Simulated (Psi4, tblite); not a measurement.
Approach curve of the dimer CHF3 ··· C3H9Al (SMILES FC(F)F and [CH3][Al]([CH3])[CH3]). Monomers: optimised at B3LYP-D3(BJ) (def2-TZVP and def2-SVP), held rigid. Orientation: lowest of the rigid-body minima from ten starts at GFN2-xTB. R is the distance of the centres of mass, along which the second monomer moves.

- GFN2-xTB (tblite)
- SAPT0/jun-cc-pVDZ, frozen core (Psi4)

Interaction energies in kJ/mol; the last columns give the difference from SAPT0:

| R / Å | GFN2-xTB | SAPT0/jun-cc-pVDZ | GFN2-xTB − SAPT0/jun-cc-pVDZ |
|---|---|---|---|
| 2.81 | 14.60 | 69.95 | -55.35 |
| 2.95 | -4.36 | 40.06 | -44.42 |
| 3.21 | -19.41 | 11.35 | -30.76 |
| 3.38 | -21.44 | 2.90 | -24.33 |
| 3.57 | -20.25 | -1.68 | -18.57 |
| 3.78 | -17.28 | -3.57 | -13.71 |
| 4.08 | -12.92 | -3.75 | -9.17 |
| 4.37 | -9.47 | -3.01 | -6.45 |
| 4.90 | -5.19 | -1.62 | -3.57 |
| 5.59 | -2.44 | -0.62 | -1.82 |
| 6.55 | -0.96 | -0.13 | -0.83 |
| 7.89 | -0.33 | 0.02 | -0.35 |

GFN2-xTB is furthest from SAPT0/jun-cc-pVDZ at 2.81 (-55.35 kJ/mol, below); its mean absolute difference over the points is 17.45 kJ/mol.
